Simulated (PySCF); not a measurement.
1-butanol (C₄H₁₀O), SMILES CCCCO.

Geometry: PBE0-D3(BJ)/def2-SVP. One conformer was computed; it need not be the lowest.

Two levels are set side by side: TDDFT-PBE/def2-SVPD (PySCF) and TDDFT-CAM-B3LYP/def2-SVPD (PySCF). Vertical, same geometry. The lowest singlet is HOMO→LUMO 99 % with PBE and HOMO→LUMO 90 % with the other functional; states are paired by order. Differences are taken from unrounded values.

```csv
quantity,TDDFT-CAM-B3LYP
lowest singlet excitation (eV),6.89
lowest triplet excitation (TDA) (eV),6.59
```

Q: What does TDDFT-PBE give, and how far is it from TDDFT-CAM-B3LYP? (The exact figures need the calculation; the answer reports its results.)

A: 
```
quantity                              TDDFT-PBE  TDDFT-PBE minus TDDFT-CAM-B3LYP
------------------------------------  ---------  -------------------------------
lowest singlet excitation (eV)             6.15                            -0.73
lowest triplet excitation (TDA) (eV)       5.91                            -0.67
```

Functionals without exact exchange tend to place singlet excitations lower, as here. Differences between two approximate levels are no errors against the true value.

Rough cost on one machine, each run with all the roots and properties that it gave: TDDFT-CAM-B3LYP against TDDFT-PBE about 6 times.
